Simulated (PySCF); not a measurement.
C3H7BO2, SMILES [C@@H]1(B(OC1)C)O.

Coordinates come from a B3LYP-D3(BJ)/def2-SVP optimisation. The structure was generated by enumeration; whether it is a known compound was not checked. Other conformers were not sampled.

Two levels are set side by side: PBE/def2-TZVP (PySCF) and r2SCAN/def2-TZVP (PySCF). Same geometry, gas phase. Differences are taken from unrounded values.

```tsv
quantity	r2SCAN
orbital gap (eV)	5.83
highest occupied level (eV)	-6.46
lowest empty level (eV)	-0.64
dipole moment (D)	2.05
mean polarisability (bohr³)	55.6
```

Q: What does PBE give, and how far is it from r2SCAN? (An estimate is asked for; the answer gives what the named calculation found.)

A: 
| quantity | PBE | PBE minus r2SCAN |
|---|---|---|
| orbital gap (eV) | 5.13 | -0.69 |
| highest occupied level (eV) | -6.16 | 0.30 |
| lowest empty level (eV) | -1.03 | -0.39 |
| dipole moment (D) | 2.02 | -0.03 |
| mean polarisability (bohr³) | 57.2 | 1.6 |

Rough cost on one machine, each run with all the roots and properties that it gave: r2SCAN against PBE about 4 times.
